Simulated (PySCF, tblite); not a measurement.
Isomers of C9H8F2, one GFN2-xTB conformer each. Single-point energies are computed at PBE0/pcSseg-1 (PySCF, gas phase, no added dispersion term), electronic only.

```json
{"SMILES": "FCc1cccc2c1C[C@H]2F", "GFN2-xTB relative energy (kcal/mol)": "0.0"}
{"SMILES": "C=Cc1ccccc1C(F)F", "GFN2-xTB relative energy (kcal/mol)": "3.0"}
{"SMILES": "FC(F)C1=C/C=C\\C=C/C=C\\1", "GFN2-xTB relative energy (kcal/mol)": "39.4"}
{"SMILES": "C=Cc1cc(CF)ccc1F", "GFN2-xTB relative energy (kcal/mol)": "1.3"}
{"SMILES": "FCC1=C/C=C\\C=C/C(F)=C\\1", "GFN2-xTB relative energy (kcal/mol)": "37.5"}
{"SMILES": "C=C1C=CC=CC(C(F)F)=C1", "GFN2-xTB relative energy (kcal/mol)": "29.1"}
```

Conformers: `[F:1][CH2:2][c:3]1[cH:4][cH:5][cH:6][c:7]2[c:8]1[CH2:9][C@H:10]2[F:11]` with F1–C2–C3–C4 -7°; `[CH2:1]=[CH:2][c:3]1[cH:4][cH:5][cH:6][cH:7][c:8]1[CH:9]([F:10])[F:11]` with C1–C2–C3–C4 36°, C7–C8–C9–F10 -13°; `[F:1][CH:2]([F:3])[C:4]1=[CH:5]/[CH:6]=[CH:7]\[CH:8]=[CH:9]/[CH:10]=[CH:11]\1` with F1–C2–C4–C5 -113°, C4–C5–C6–C7 58°, C6–C7–C8–C9 -59°, C8–C9–C10–C11 59°, C2–C4–C11–C10 123°; `[CH2:1]=[CH:2][c:3]1[cH:4][c:5]([CH2:6][F:7])[cH:8][cH:9][c:10]1[F:11]` with C1–C2–C3–C4 10°, C4–C5–C6–F7 -177°; `[F:1][CH2:2][C:3]1=[CH:4]/[CH:5]=[CH:6]\[CH:7]=[CH:8]/[C:9]([F:10])=[CH:11]\1` with F1–C2–C3–C4 -1°, C3–C4–C5–C6 -59°, C5–C6–C7–C8 57°, C7–C8–C9–F10 126°, C2–C3–C11–C9 -125°; `[CH2:1]=[C:2]1[CH:3]=[CH:4][CH:5]=[CH:6][C:7]([CH:8]([F:9])[F:10])=[CH:11]1` with C6–C7–C8–F9 -176°.

Q: What does PBE0/pcSseg-1 give for the same structures?

A: 
| SMILES | PBE0/pcSseg-1 E (Eh) | PBE0/pcSseg-1 (kcal/mol) | GFN2-xTB (kcal/mol) | point group |
| --- | --- | --- | --- | --- |
| C=Cc1ccccc1C(F)F | -546.77569 | 0.0 | 3.0 | C1 |
| C=Cc1cc(CF)ccc1F | -546.76698 | 5.5 | 1.3 | – |
| FCc1cccc2c1C[C@H]2F | -546.75357 | 13.9 | 0.0 | C1 |
| C=C1C=CC=CC(C(F)F)=C1 | -546.73197 | 27.4 | 29.1 | C1 |
| FC(F)C1=C/C=C\C=C/C=C\1 | -546.71689 | 36.9 | 39.4 | C1 |
| FCC1=C/C=C\C=C/C(F)=C\1 | -546.70925 | 41.7 | 37.5 | C1 |

GFN2-xTB puts FCc1cccc2c1C[C@H]2F lowest instead; measured from each level's own lowest isomer, the values differ by up to 13.9 kcal/mol (FCc1cccc2c1C[C@H]2F: 0.0 against 13.9). As drawn, the lowest has an aromatic ring and two fluorines on one carbon, which the highest lacks.

Q: Which frontier levels, dipoles and rotational constants go with these structures?

A: 
```csv
SMILES,"HOMO (eV, PBE0/pcSseg-1)",LUMO (eV),dipole (D),"A, B, C (MHz)"
C=Cc1ccccc1C(F)F,-7.10,-1.31,2.44,"1373, 1053, 643.4"
C=Cc1cc(CF)ccc1F,-6.85,-1.39,1.67,"1868, 717.1, 520.3"
FCc1cccc2c1C[C@H]2F,-7.33,-0.67,1.25,"2103, 744.0, 568.7"
C=C1C=CC=CC(C(F)F)=C1,-5.90,-2.13,2.39,"1754, 823.8, 584.3"
FC(F)C1=C/C=C\C=C/C=C\1,-6.75,-1.40,2.49,"2065, 765.0, 651.1"
FCC1=C/C=C\C=C/C(F)=C\1,-6.63,-1.48,0.72,"1568, 852.1, 627.1"
```

Q: What happens when harmonic zero-point energies from GFN2-xTB frequencies are added?

A: 
```tsv
SMILES	ZPE (kcal/mol)	electronic (kcal/mol)	with ZPE (kcal/mol)
C=Cc1ccccc1C(F)F	88.7	0.0	0.0
C=Cc1cc(CF)ccc1F	88.4	5.5	5.1
FCc1cccc2c1C[C@H]2F	89.6	13.9	14.8
C=C1C=CC=CC(C(F)F)=C1	88.4	27.4	27.1
FC(F)C1=C/C=C\C=C/C=C\1	87.8	36.9	36.0
FCC1=C/C=C\C=C/C(F)=C\1	87.8	41.7	40.7
```

The zero-point energies span 1.8 kcal/mol. The order is unchanged.

Q: As an exercise, what shares would exp(−E/RT) give at 2000 K from these electronic energies alone (no entropy, no degeneracies)?

A: RT = 3.974 kcal/mol: C=Cc1ccccc1C(F)F 77.9 %, C=Cc1cc(CF)ccc1F 19.7 %, FCc1cccc2c1C[C@H]2F 2.4 %, C=C1C=CC=CC(C(F)F)=C1 0.1 %, FC(F)C1=C/C=C\C=C/C=C\1 under 0.1 %, FCC1=C/C=C\C=C/C(F)=C\1 under 0.1 %.

Wall time of the runs with 19 atoms in the input, where recorded: PBE0/pcSseg-1 NMR shielding in PySCF (6 runs), 45 to 70 s each. They ran on one thread of AMD EPYC 7R43 (where recorded). The times give a sense of scale. Some hosts were shared with other jobs, which can slow a run.
